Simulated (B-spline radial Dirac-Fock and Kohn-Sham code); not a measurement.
# Compton profile of Rf²⁹⁺

System: rutherfordium as Rf²⁹⁺, [Xe] 4f14 5d7 (predicted ground configuration).

The run's input, task.json:

```json
{"items": [{
  "Z": 104,
  "q": 29,
  "cfg": [[1, 0, 2], [2, 0, 2], [2, 1, 6], [3, 0, 2], [3, 1, 6], [3, 2, 10], [4, 0, 2], [4, 1, 6], [4, 2, 10], [4, 3, 14], [5, 0, 2], [5, 1, 6], [5, 2, 7]],
  "A": 267,
  "rrms": 5.9532,
  "do": ["scatter"],
  "s": [0.0, 0.05, 0.1, 0.15, 0.2, 0.25, 0.3, 0.35, 0.4, 0.45, 0.5, 0.6, 0.7, 0.8, 0.9, 1.0, 1.1, 1.2, 1.4, 1.6, 1.8, 2.0, 2.5, 3.0, 3.5, 4.0, 5.0, 6.0],
  "pz": [0, 0.1, 0.14, 0.2, 0.28, 0.39, 0.55, 0.77, 1.1, 1.5, 2.1, 3.0, 4.2, 6.0, 8.4, 12.0, 17.0, 23.0, 33.0, 46.0, 65.0],
  "hv_scatter": [2000, 5000, 8047.8, 10000, 20000, 30000, 500000, 1000000]
}]}
```

Launch: `python xray_run.py task.json out`

These are calculated numbers from a B-spline atomic structure program; the model is the impulse approximation on Dirac-Fock orbitals of the configuration average with a finite nucleus. pz is in atomic units of momentum; subshell profiles are per electron, for a selection of subshells; open shells are spread over both j values by their weights.

| pz | J total | J 4p1/2 | J 4d3/2 | J 5p1/2 | J 5d5/2 |
| --- | --- | --- | --- | --- | --- |
| 0 | 3.923 | 0.0579 | 0.0479 | 0.110 | 0.0975 |
| 0.39 | 3.912 | 0.0579 | 0.0479 | 0.110 | 0.0975 |
| 0.55 | 3.902 | 0.0579 | 0.0479 | 0.110 | 0.0975 |
| 0.77 | 3.882 | 0.0579 | 0.0479 | 0.110 | 0.0975 |
| 1.1 | 3.838 | 0.0579 | 0.0479 | 0.109 | 0.0974 |
| 1.5 | 3.760 | 0.0577 | 0.0479 | 0.107 | 0.0971 |
| 2.1 | 3.590 | 0.0573 | 0.0479 | 0.0985 | 0.0949 |
| 3 | 3.223 | 0.0557 | 0.0477 | 0.0765 | 0.0842 |
| 4.2 | 2.654 | 0.0510 | 0.0466 | 0.0412 | 0.0553 |
| 6 | 2.015 | 0.0387 | 0.0416 | 0.0135 | 0.0170 |
| 8.4 | 1.517 | 0.0201 | 0.0287 | 0.0107 | 0.00707 |
| 12 | 0.9401 | 0.00601 | 0.0104 | 0.00439 | 0.00472 |
| 17 | 0.5106 | 0.00429 | 0.00250 | 0.00119 | 0.000891 |
| 23 | 0.2821 | 0.00271 | 0.00210 | 0.000932 | 0.000572 |
| 33 | 0.1253 | 0.000471 | 0.00115 | 0.000169 | 0.000318 |
| 46 | 0.05401 | 0.000239 | 0.000291 | 6.72e-05 | 7.39e-05 |
| 65 | 0.02114 | 0.000168 | 3.95e-05 | 4.92e-05 | 8.58e-06 |

J(0) = 3.923. The 5p3/2 subshell gives the largest part, 12 %.

Mean momentum ⟨p⟩ by subshell (a.u.): 1s1/2 145, 2s1/2 51.2, 2p1/2 65.6, 2p3/2 47.8, 3s1/2 24.6, 3p1/2 29.2, 3p3/2 23.9, 3d3/2 28.7, 3d5/2 27.3, 4s1/2 13.3, 4p1/2 15.0, 4p3/2 12.9, 4d3/2 14.6, 4d5/2 14.1, 4f5/2 15.7, 4f7/2 15.4, 5s1/2 7.44, 5p1/2 8.10, 5p3/2 7.25, 5d3/2 7.83, 5d5/2 7.60.
